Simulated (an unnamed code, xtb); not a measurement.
One start relaxed at several levels (xtb for GFN2-xTB, else the unnamed code in def2-TZVP with def2 ECPs; the unnamed code runs restricted): ZrCl3(OH), start shape: square planar, trans Cl/Cl, Cl/O.

```xyz
6

Zr    -0.0230    -0.4058     0.1833
O     -0.1544     1.4249    -1.4970
H      0.0957     2.3023    -1.1677
Cl    -2.7390     0.0870     0.9324
Cl     0.1279    -2.5099     2.1147
Cl     2.6929    -0.8985    -0.5658
```
Charge 0, spin multiplicity 1.

Bonds are judged by distance (1.2 times the sum of covalent radii, 1.32 for bridging hydrogen, 1.5 where pieces are held stiffly; atoms across a flat four-ring of two O, N, S or halogen bridges, and doubly bridged s-block atoms, are not joined).

| level | first stationary point | lowering from it (kcal/mol) | final structure | point group | Cl–Zr bonds (Å) | O–Zr bonds (Å) | O–H bonds (Å) | lowest mode (cm⁻¹) | rough cost (core-s, shared machine) |
|---|---|---|---|---|---|---|---|---|---|
| GFN2-xTB | minimum | 0.0 | same bonds, four-coordinate with largest angles of 116° and 116° | C3v | 2.263 | 1.821 | 0.960 | 67 | - |
| PBE-D3(BJ) | minimum | 0.0 | ? | C3v | ? | ? | ? | 94 | 300 |

Q: Estimate the withheld PBE-D3(BJ) entries.

A: 
- PBE-D3(BJ), final structure: same bonds, tetrahedral
- PBE-D3(BJ), Cl–Zr bonds (Å): 2.348
- PBE-D3(BJ), O–Zr bonds (Å): 1.895
- PBE-D3(BJ), O–H bonds (Å): 0.964
